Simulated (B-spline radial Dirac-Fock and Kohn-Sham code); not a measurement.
## Scattering functions of Se¹⁹⁺

System: the Se¹⁹⁺ ion, configuration 1s2 2s2 2p6 3s2 3p3.

Input file task.json (cfg lists n, l and occupation; rrms is the nuclear radius in fm):

```json
{"items": [{
  "Z": 34,
  "q": 19,
  "cfg": [[1, 0, 2], [2, 0, 2], [2, 1, 6], [3, 0, 2], [3, 1, 3]],
  "A": 80,
  "rrms": 4.14,
  "do": ["scatter"],
  "s": [0.0, 0.04, 0.05, 0.07, 0.09, 0.11, 0.14, 0.18, 0.23, 0.3, 0.38, 0.49, 0.62, 0.79, 1.01, 1.29, 1.65, 2.11, 2.7, 3.45, 4.4, 5.62, 7.19],
  "pz": [0, 0.1, 0.2, 0.3, 0.4, 0.5, 0.6, 0.8, 1.0, 1.2, 1.4, 1.6, 1.8, 2.0, 2.5, 3.0, 4.0, 5.0, 7.0, 10.0, 15.0, 20.0, 30.0, 40.0, 60.0, 100.0],
  "hv_scatter": [1000, 2000, 5000, 10000, 17479.3, 30000, 100000, 1000000]
}]}
```

Run with: `python xray_run.py task.json out`

Model: relativistic Hartree-Fock (Dirac-Fock) wave functions, averaged over the configuration. Program: a radial finite-basis atomic code. f₀ is the Fourier transform of the spherical electron density, S the Waller-Hartree incoherent function, and s = sin θ/λ. The electron scattering factor follows from the Mott-Bethe formula f_e = 0.023934 Å⁻¹·(Z − f₀)/s².

```
s (Å⁻¹)      f₀       S  f_e (Å)
      0  15.000   0.000        –
   0.04  14.980   0.025  284.511
   0.05  14.969   0.039  182.193
   0.07  14.940   0.075   93.099
   0.09  14.901   0.124   56.435
   0.11  14.852   0.184   37.874
   0.14  14.762   0.296   23.492
   0.18  14.611   0.481   14.323
   0.23  14.374   0.767    8.880
    0.3  13.964   1.248    5.328
   0.38  13.404   1.882    3.414
   0.49  12.522   2.821    2.141
   0.62  11.406   3.917    1.407
   0.79   9.990   5.181    0.921
   1.01   8.441   6.469    0.600
   1.29   7.025   7.704    0.388
   1.65   5.814   8.975    0.248
   2.11   4.615  10.318    0.158
    2.7   3.303  11.619    0.101
   3.45   2.171  12.662    0.064
    4.4   1.492  13.393    0.040
   5.62   1.158  13.946    0.025
   7.19   0.921  14.398    0.015
```

f₀ starts at the number of electrons, 15, and has fallen to half at s ≈ 1.20 Å⁻¹. The sum of ⟨r²⟩ over the electrons is 1.672 bohr². For an ion f_e diverges as s goes to zero, because of the net charge.

Values without a named source are computed, but for edge energies of neutral atoms, which are taken from tables.
